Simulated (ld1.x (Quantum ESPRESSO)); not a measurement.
**Cutoff test, Cu (Z = 29), TM**

ld1.x (Quantum ESPRESSO) 7.5 input, shortened:

```
&input
   title='Cu', zed=29., rel=1, dft='PBE', iswitch=3,
   config='[Ar] 3d10 4s0 4p0 4f-2'
 /
 &inputp
   pseudotype=2, tm=.true., lloc=1,
   nlcc=.false.
 /
4
3S  1  0   2.00   0.00  1.10  1.10  0.0
3D  3  2  10.00   0.00  1.30  1.30  0.0
4F  4  3  -2.00  -0.15  1.40  1.40  0.0
3P  2  1   6.00   0.00  1.05  1.05  0.0
 &test
   configts(1)='3s2 3p6 3d10 4s0 4p0'
 /
```

The pseudo-atom Hamiltonian at the reference potential is diagonalised in spherical Bessel functions j_l(qr) that vanish at 20 bohr, with q² up to the cutoff. All-electron valence levels (Ry): 3s -9.0640, 4s -0.8741, 3d -1.0039, 3p -5.9383, 4p -0.4814.

Task: How do the lowest levels (Ry) of each channel move with the cutoff, and are there ghosts?

Result:

```csv
cutoff (Ry),s #1,s #2,s #3,d #1,d #2,f #1,p #1,p #2,p #3,Σ f·Δε (mRy)
8,-7.5219,-0.7186,-0.1964,-0.1718,-0.0610,-0.0455,-1.8137,-0.2870,-0.0999,36152.3
25,-8.9903,-0.8974,-0.2308,-0.1862,-0.0690,-0.0456,-4.6058,-0.4222,-0.1316,16319.1
50,-9.0323,-0.9055,-0.2326,-0.2726,-0.1001,-0.0456,-5.7834,-0.4739,-0.1420,8305.5
100,-9.0613,-0.9056,-0.2326,-0.9291,-0.1439,-0.0456,-5.9376,-0.4832,-0.1439,757.2
180,-9.0639,-0.9059,-0.2327,-1.0036,-0.1454,-0.0456,-5.9382,-0.4832,-0.1439,3.8
400,-9.0640,-0.9059,-0.2327,-1.0039,-0.1454,-0.0456,-5.9383,-0.4832,-0.1439,0.0
```

Result: no extra level below or beside the all-electron valence levels (s, d, f, p tested); 10 mRy is reached at 160 Ry and 1 mRy at 300 Ry.

Its largest configuration-test error is +863 meV.

Timing: the calculation behind this took 1.6 s on one thread (processor not recorded).
